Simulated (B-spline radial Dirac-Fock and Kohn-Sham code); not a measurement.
Calculated with a radial B-spline solver, using ΔSCF Dirac-Fock with Breit, self-energy and vacuum polarisation, finite nucleus, configuration average. Free atoms and ions in their tabulated ground configurations, energies from the vacuum level.

**Question.** Order these levels by binding energy, lowest first.
A. At⁶⁺ 4d5/2
B. Ca⁶⁺ 2p1/2
C. Lr⁷⁺ 5p1/2
D. Mo⁶⁺ 3p1/2
E. Ho⁶⁺ 4p1/2
F. Nb⁴⁺ 3p3/2

**Answer.** F (422.8 eV), E (453.2 eV), B (473.1 eV), D (513.7 eV), C (549.3 eV), A (584.9 eV).
